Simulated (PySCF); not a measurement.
Several orderings of computed values.

Each SMILES stands for a single optimised conformer of the isolated species, non-relativistic unless stated; the electronic structure was computed with PySCF and density fitting.

The conformers computed, where there is a choice (atom-mapped SMILES and torsion angles):
- `[CH3:1][S:2]/[C:3](=[CH:4]/[C:5]([F:6])([F:7])[F:8])[SiH2:9][F:10]`: C1–S2–C3–C4 1°, C3–C4–C5–F6 -45°, S2–C3–Si9–F10 16°
- `[CH3:1][C:2]#[C:3][C@@H:4]([F:5])[C@@H:6]([F:7])[SiH2:8][S:9][CH3:10]`: C3–C4–C6–F7 154°, C4–C6–Si8–S9 160°, C6–Si8–S9–C10 60°
- `[CH2:1]=[C:2]([CH3:3])/[CH:4]=[C:5](/[CH:6]=[O:7])[SiH2:8][CH:9]=[O:10]`: C1–C2–C4–C5 -172°, C4–C5–C6–O7 177°, C4–C5–Si8–C9 140°, C5–Si8–C9–O10 -62°
- `[O:1]=[CH:2][C:3]1=[CH:4][C:5]([CH2:6][O:7][SiH3:8])=[CH:9][CH2:10]1`: O1–C2–C3–C4 180°, C4–C5–C6–O7 176°, C5–C6–O7–Si8 -170°
- `[CH2:1]=[CH:2][C:3]#[C:4][C:5](=[O:6])[C@@H:7]([SiH3:8])[O:9][CH3:10]`: C4–C5–C7–Si8 -93°, C5–C7–O9–C10 75°
- `[CH3:1][CH2:2][C:3]1=[CH:4][SiH2:5][SiH2:6][CH:7]=[CH:8][O:9]1`: C1–C2–C3–C4 -95°
- `[CH2:1]=[CH:2][C:3]1=[CH:4][CH:5]=[C:6]([CH2:7][OH:8])[O:9][SiH2:10]1`: C1–C2–C3–C4 180°, C5–C6–C7–O8 147°, H–O8–C7–C6 35°
- `[CH3:1][CH2:2][Si@H:3]1[C:4](=[O:5])[CH:6]=[C:7]1[CH2:8][SiH3:9]`: C1–C2–Si3–C4 -159°, C6–C7–C8–Si9 -100°
- `[CH3:1][c:2]1[cH:3][c:4]([OH:5])[cH:6][c:7]([O:8][SiH3:9])[cH:10]1`: C6–C7–O8–Si9 -2°, H–O5–C4–C3 180°
- `[CH3:1][CH2:2][C:3]1=[C:4]([SiH2:5][CH:6]=[O:7])[CH2:8][SiH2:9]1`: C1–C2–C3–C4 115°, C3–C4–Si5–C6 -16°, C4–Si5–C6–O7 118°

The conformers of `CCC(=O)[Si@@H]1C=CC[SiH2]1` and `O=C1CC=C[Si@]12CCOC2` aren't listed.

(1) Rank by HOMO–LUMO gap, lowest first (PBE0/pcSseg-1 at GFN2-xTB geometries).
A. `C(/C(C)=C)=C(/[SiH2]C=O)C=O`
B. `CC#C[C@@H](F)[C@@H](F)[SiH2]SC`
C. `CCC(=O)[Si@@H]1C=CC[SiH2]1`
D. `CS/C(=C/C(F)(F)F)[SiH2]F`
E. `O=CC1=CC(CO[SiH3])=CC1`

(2) Rank by HOMO energy, highest first (PBE0/pcSseg-1 at GFN2-xTB geometries).
A. `CCC1=C[SiH2][SiH2]C=CO1`
B. `[C@@H](OC)([SiH3])C(C#CC=C)=O`
C. `CC[Si@H]1C(=O)C=C1C[SiH3]`
D. `C=C(C)/C=C(/C=O)[SiH2]C=O`
E. `O=C1CC=C[Si@]12CCOC2`
F. `C=CC1=CC=C(CO)O[SiH2]1`
G. `O=CC1=CC(CO[SiH3])=CC1`
H. `CS/C(=C/C(F)(F)F)[SiH2]F`

(3) By how much do the two ends of that ranking differ?

(4) Rank by dipole moment, lowest first (PBE0/pcSseg-1 at GFN2-xTB geometries).
A. `C([C@@H](F)[C@@H](F)[SiH2]SC)#CC`
B. `Cc1cc(O)cc(O[SiH3])c1`
C. `C=CC#CC(=O)[C@@H]([SiH3])OC`
D. `C=C(C)/C=C(/C=O)[SiH2]C=O`
E. `[SiH2]1C(C=C)=CC=C(O1)CO`
F. `O=CC1=CC(CO[SiH3])=CC1`
G. `CCC1=C[SiH2][SiH2]C=CO1`
H. `CC[Si@H]1C(=O)C=C1C[SiH3]`

(5) Give the two extremes of that set in atomic units.

(6) Rank by smallest rotational constant, highest first (GFN2-xTB).
A. `CS/C(=C/C(F)(F)F)[SiH2]F`
B. `CCC1=C([SiH2]C=O)C[SiH2]1`
C. `CCC1=C[SiH2][SiH2]C=CO1`
D. `O=CC1=CC(CO[SiH3])=CC1`

(7) By how much do the two ends of that ranking differ?

Results:

(1) A (3.89 eV), E (4.88 eV), C (5.54 eV), D (5.67 eV), B (7.02 eV).

(2) F (-6.04 eV), C (-6.32 eV), D (-6.45 eV), E (-6.58 eV), A (-6.76 eV), G (-6.87 eV), H (-7.02 eV), B (-7.29 eV).

(3) By 1.25 eV, between `C=CC1=CC=C(CO)O[SiH2]1` and `C=CC#CC(=O)[C@@H]([SiH3])OC`.

(4) G (0.95 D), B (1.41 D), E (1.87 D), A (2.55 D), C (3.57 D), F (4.03 D), H (4.27 D), D (5.22 D).

(5) `CCC1=C[SiH2][SiH2]C=CO1`: 0.37 au; `C=C(C)/C=C(/C=O)[SiH2]C=O`: 2.05 au.

(6) C (0.630 GHz), B (0.562 GHz), A (0.484 GHz), D (0.377 GHz).

(7) By 0.253 GHz, between `CCC1=C[SiH2][SiH2]C=CO1` and `O=CC1=CC(CO[SiH3])=CC1`.

Run times: 12 timed runs behind this (PBE0/pcSseg-1 NMR shielding; inputs of 16 to 21 atoms) took 47 s to 2.1 min of wall time each (median 94 s), on one thread of various Arm Neoverse and Intel Xeon processors. The hosts were shared with other jobs, which can slow a run.
